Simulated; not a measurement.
The numbers below are computed, except where a source is named.
Species: Po II. Configuration: [Xe] 4f14 5d9 6s2 6p3 7p1 (not the ground configuration).

Code: a radial shooting solver on a logarithmic mesh with Libxc functionals. Model: scalar-relativistic Kohn-Sham, SCAN, spin-polarised, spherical densities, finite nucleus; open shells are filled with parallel spins first (spin-orbit coupling, left out, can overturn this in heavy ions); meta-GGA in the generalised Kohn-Sham scheme; Fermi nuclear charge, rms radius 5.5628 fm.

Energy parts (hartree):
part                       energy
total                 -22187.0143
kinetic                25238.7891
electron-nucleus      -55451.4427
Hartree                 8429.1948
exchange-correlation    -403.5556

Orbitals (lengths in bohr, moments of r in powers of bohr; r(max) is where P^2 peaks; r(90%) holds 90 % of the orbital's charge):
orbital  occ.  eigenvalue (hartree)  r(90%)    r(max)
1s up       1             -3430.178  0.0285  0.009479
1s down     1             -3430.176  0.0285  0.009479
2s up       1             -620.8881   0.102   0.05521
2s down     1             -620.8833   0.102   0.05521
2p up       3             -529.7394  0.0974   0.04622
2p down     3             -529.7337  0.0974   0.04622
3s up       1             -151.7792   0.247    0.1556
3s down     1             -151.7758   0.247    0.1556
3p up       3             -125.6950   0.256    0.1563
3p down     3             -125.6908   0.256    0.1563
3d up       5             -99.80567   0.240    0.1277
3d down     5             -99.79974   0.240    0.1277
4s up       1             -36.13907   0.529    0.3496
4s down     1             -36.13027   0.529    0.3496
4p up       3             -27.55585   0.571    0.3694
4p down     3             -27.54798   0.571    0.3694
4d up       5             -17.82311   0.615    0.3747
4d down     5             -17.81362   0.615    0.3748
4f up       7              -7.18174   0.676    0.3350
4f down     7              -7.16964   0.676    0.3350
5s up       1              -7.16739    1.15    0.7530
5s down     1              -7.12239    1.15    0.7519
5p up       3              -4.71587    1.31    0.8382
5p down     3              -4.66940    1.31    0.8387
5d up       5              -1.94054    1.71    0.9851
5d down     4              -1.88696    1.70    0.9846
6s up       1              -1.22665    2.79     1.747
6s down     1              -1.12325    2.73     1.715
6p up       3              -0.72025    3.43     2.100
7p up       1              -0.18737    8.71     5.716

The highest occupied level is 7p up at -5.099 eV. The spin density at the nucleus is -31.53 e/bohr^3 (1s -1.23, 2s -0.07, 3s 1.78, 4s 6.36, 5s -5.74, 6s -32.63).

Empty levels of this run are not shown, since the potential may be unsettled where no density lies.

Timing: the calculation behind this took 0.42 s on one thread (processor not recorded).
